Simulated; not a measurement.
trans-Ni(CN)2(CO)2 (NiC₄N₂O₂), relaxed as a singlet with RKS B3LYP-D4/def2-SVP, starting from the GFN2-xTB geometry. Force threshold 0.02 eV/Å.

The restricted singlet is unstable towards broken spin symmetry in Hartree–Fock (as tested in another run); at B3LYP-D4/def2-SVP this wasn't settled. The relaxation made no stability test and no search for a lower SCF solution. No other spin state of charge 0 was run.

Start:

```tsv
atom	x (Å)	y (Å)	z (Å)
C1	-1.246	1.180	-0.716
C2	1.275	0.894	-0.743
C3	1.245	-1.172	0.722
C4	-1.275	-0.895	0.742
N5	-2.013	1.905	-1.162
N6	2.011	-1.897	1.170
Ni7	-0.001	0.004	0.004
O8	2.110	1.468	-1.240
O9	-2.106	-1.486	1.223
```

```tsv
step	energy (eV)	largest force component (eV/Å)	SCF passes
1	-52251.9061	2.218	19
2	-52252.0723	1.316	27
3	-52252.1448	0.244	27
4	-52252.1472	0.022	26
5	-52252.1472	0.014	17
```

Force components are those of the run's own axes.

End:

```
atom   x (Å)   y (Å)   z (Å)
  C1  -1.257   1.188  -0.727
  C2   1.349   0.945  -0.787
  C3   1.257  -1.187   0.728
  C4  -1.349  -0.946   0.787
  N5  -2.037   1.924  -1.179
  N6   2.037  -1.924   1.180
 Ni7   0.000   0.000   0.000
  O8   2.182   1.529  -1.274
  O9  -2.182  -1.530   1.273
```

By distances, no bond broke or formed. The bond that changes most is C4–Ni7, from 1.73 to 1.83 Å (atoms count from 1).

No frequencies were taken in this run, so the end may be a saddle point.

Hardware: 4 threads of Intel Xeon 6975P-C on a shared host. Wall time 7.5 s.
